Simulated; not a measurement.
Ionisation ladder of iridium, from Ir XXIII to Ir XLIV. Each ion is in the ground configuration listed by NIST, and IE = E(next ion) - E(this ion). All-electron calculation, scalar-relativistic Kohn-Sham, PBEsol, spin-polarised, spherical densities, finite nucleus; open shells are filled with parallel spins first (spin-orbit coupling, left out, can overturn this in heavy ions); Fermi nuclear charge, rms radius 5.4032 fm. Program: a radial shooting solver on a logarithmic mesh with Libxc functionals.

\begin{tabular}{lrrrrrr}
species & configuration & IE, Delta-SCF (eV) & <r> HOMO (bohr) & IE, NIST (eV) & kind & error (eV) \\ \hline
Ir XXIII & [Kr] 4d10 4f9 & 647.69 & 0.457 & 670 & theory & -22.3 \\
Ir XXIV & [Kr] 4d10 4f8 & 693.79 & 0.450 & 720 & theory & -26.2 \\
Ir XXV & [Kr] 4d10 4f7 & 752.79 & 0.441 & 770 & theory & -17.2 \\
Ir XXVI & [Kr] 4d10 4f6 & 801.93 & 0.434 & 820 & theory & -18.1 \\
Ir XXVII & [Kr] 4d10 4f5 & 852.13 & 0.428 & 870 & theory & -17.9 \\
Ir XXVIII & [Kr] 4d10 4f4 & 903.37 & 0.422 & 920 & theory & -16.6 \\
Ir XXIX & [Kr] 4d10 4f3 & 955.63 & 0.416 & 980 & theory & -24.4 \\
Ir XXX & [Kr] 4d10 4f2 & 1008.9 & 0.410 & 1030 & theory & -21.1 \\
Ir XXXI & [Kr] 4d10 4f1 & 1063.1 & 0.405 & 1080 & theory & -16.9 \\
Ir XXXII & [Kr] 4d10 & 1340.0 & 0.420 & 1331 & theory & +9.0 \\
Ir XXXIII & [Kr] 4d9 & 1392.7 & 0.417 & 1381 & theory & +11.7 \\
Ir XXXIV & [Kr] 4d8 & 1445.8 & 0.414 & 1436 & theory & +9.8 \\
Ir XXXV & [Kr] 4d7 & 1499.3 & 0.411 & 1493 & theory & +6.3 \\
Ir XXXVI & [Kr] 4d6 & 1553.1 & 0.408 & 1548 & theory & +5.1 \\
Ir XXXVII & [Kr] 4d5 & 1621.4 & 0.404 & 1603 & theory & +18.4 \\
Ir XXXVIII & [Kr] 4d4 & 1677.3 & 0.401 & 1684 & theory & -6.7 \\
Ir XXXIX & [Kr] 4d3 & 1733.7 & 0.398 & 1739 & theory & -5.3 \\
Ir XL & [Kr] 4d2 & 1790.4 & 0.395 & 1801 & theory & -10.6 \\
Ir XLI & [Kr] 4d1 & 1847.4 & 0.392 & 1857 & theory & -9.6 \\
Ir XLII & [Kr] & 2119.0 & 0.392 & 2083 & theory & +36.0 \\
Ir XLIII & [Ar] 3d10 4s2 4p5 & 2175.3 & 0.390 & 2139 & theory & +36.3 \\
Ir XLIV & [Ar] 3d10 4s2 4p4 & 2230.8 & 0.388 & 2201 & theory & +29.8 \\
\end{tabular}

Reference values: NIST Atomic Spectra Database (exp. = measured, semi-emp. = semi-empirical, theory = theoretical value adopted there). The ionisation energy per charge of the ion left behind rises most, in proportion, at Ir XXXII ([Kr] 4d10), from 34.293 to 41.875 eV. Open shells are spherical and high-spin; term and fine-structure splittings are not resolved. Spin-orbit splitting is averaged out at the scalar-relativistic level.

Timing: 23 timed runs behind this needed 0.17 to 0.23 s of wall time each (median 0.19 s), on one thread (processor not recorded).
